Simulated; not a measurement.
Reactions of CH$_{3}$ClMoO$_{2}$S, SMILES `C[O][Mo](=[O])(=[S])[Cl]`.

Computed with an electronic-structure code on PBE0-D4/def2-TZVP structures; ΔE is electronic, products minus reactants. CBS: MP2 limit from def2 TZ/QZ plus the TZ coupled-cluster correction, frozen cores. This one scheme is used for every species. Functionals use def2-TZVPP. B3LYP here is the variant with VWN-RPA as its local correlation; programs differ in this. def2 core potentials past Kr. For Mo, Nb outer-core shells are correlated without core-valence functions, which leaves a few kJ/mol of doubt a bond. Each species was taken in one conformer, which may not be the lowest.

| reaction | B3LYP-D4 (kJ/mol) | ωB97M-V (kJ/mol) | ωB97X-V (kJ/mol) | MP2/CBS(def2) (kJ/mol) | CCSD(T)/CBS(def2) (kJ/mol) |
| --- | --- | --- | --- | --- | --- |
| `C[O][Mo](=[O])(=[S])[Cl]` + NH₃ → `[NH2][Mo](=[O])(=[S])[Cl]` + CH₃OH | 38 | 33 | 35 | 37 | 34 |
| `C[O][Mo](=[O])(=[S])[Cl]` + `F[Si]([SiH3])(Cl)Cl` → `[O]=[Mo]([F])(=[S])[Cl]` + `CO[Si]([SiH3])(Cl)Cl` | 27 | 24 | 24 | 35 | 32 |
| `C[O][Mo](=[O])(=[S])[Cl]` + `N=C(O)Cl` → `C/N=C(/O)Cl` + `[O]=[Mo]([OH])(=[S])[Cl]` | -11 | -15 | -14 | -16 | -14 |
| `C[O][Mo](=[O])(=[S])[Cl]` + `[NH2][Mo](=[S])(=[S])[Cl]` → `[NH2][Mo](=[O])(=[S])[Cl]` + `C[O][Mo](=[S])(=[S])[Cl]` | 3 | 4 | 4 | 6 | 4 |
| `C[O][Mo](=[O])(=[S])[Cl]` + HCl → `[O]=[Mo](=[S])([Cl])[Cl]` + CH₃OH | -8 | -10 | -5 | -30 | -14 |
| `C[O][Mo](=[O])(=[S])[Cl]` + H₂O → `[O]=[Mo]([OH])(=[S])[Cl]` + CH₃OH | 20 | 15 | 15 | 28 | 23 |
| `C[O][Mo](=[O])(=[S])[Cl]` + CH₄ → `[CH3][Mo](=[O])(=[S])[Cl]` + CH₃OH | 131 | 120 | 125 | 126 | 117 |
| `C[O][Mo](=[O])(=[S])[Cl]` + `[NH]=[Nb]([NH2])([OH])[F]` → `C[O][Mo](=[O])([OH])=[S]` + `[NH]=[Nb]([NH2])([F])[Cl]` | 4 | 2 | 1 | 18 | 7 |
| `C[O][Mo](=[O])(=[S])[Cl]` + `C[SiH2]P` → `[CH3][Mo](=[O])(=[S])[Cl]` + `CO[SiH2]P` | 31 | 24 | 29 | 27 | 21 |
| `C[O][Mo](=[O])(=[S])[Cl]` + `O[SiH2]CS` → `CSC[SiH2]O` + `[O]=[Mo]([OH])(=[S])[Cl]` | -28 | -35 | -32 | -37 | -33 |

Largest T1 diagnostic: 0.025, for `[CH3][Mo](=[O])(=[S])[Cl]`.

Wall times of runs on species here (2 to 13 atoms): PBE0-D4/def2-TZVPP single point (24 runs), 0.2 to 19 s each on 2 to 4 threads; B97M-V/def2-TZVPP single point (23 runs), 0.55 to 44 s each on 2 to 4 threads; PBE0-D4/def2-TZVP relaxation (24 runs), 0.65 s to 1.7 min each on 2 to 4 threads, plus one NVIDIA H100 GPU for one of the runs; PBE0-D4/def2-TZVP vibrational analysis (22 runs), 0.8 s to 3.5 min each on 2 to 4 threads. They ran on various AMD EPYC, Arm Neoverse and Intel Xeon processors (where recorded). Some hosts and some GPUs were shared with other jobs. The program was a development build.
